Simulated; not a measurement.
Basis-set series for `[CH3][Nb]([CH3])([CH3])=[NH]`. Total charge 0; spin multiplicity 1. Nb: def2 effective core potential. Geometry: relaxed with PBE0-D4/def2-TZVP. It is one conformer, not always the lowest.

| functional | basis | functions | energy (Eh) | HOMO (eV) | LUMO (eV) |
| --- | --- | --- | --- | --- | --- |
| PBE0-D4 | def2-TZVPP | 320 | -231.93551 | -7.45 | -1.17 |
| PBE0-D4 | def2-QZVPP | 609 | -231.94971 | -7.48 | -1.19 |
| ωB97M-V | def2-TZVPP | 320 | -231.95625 | -9.81 | 0.81 |
| ωB97M-V | def2-QZVPP | 609 | -231.97022 | -9.83 | 0.56 |

**Question.** Give the rows for def2-SVP. (An estimate is asked.)

**Answer.** Computed: 
| functional | basis | functions | energy (Eh) | HOMO (eV) | LUMO (eV) |
| --- | --- | --- | --- | --- | --- |
| PBE0-D4 | def2-SVP | 137 | -231.71907 | -7.40 | -1.09 |
| ωB97M-V | def2-SVP | 137 | -231.72734 | -9.75 | 0.91 |

Positive LUMOs are unbound and depend on the basis.

Wall times of runs on this molecule (15 atoms): PBE0-D4/def2-SVP single point, 1.7 s; PBE0-D4/def2-TZVP vibrational analysis, 7 min. They ran on 4 threads of AMD EPYC 7R43. The hosts were shared with other jobs. The program was a development build.
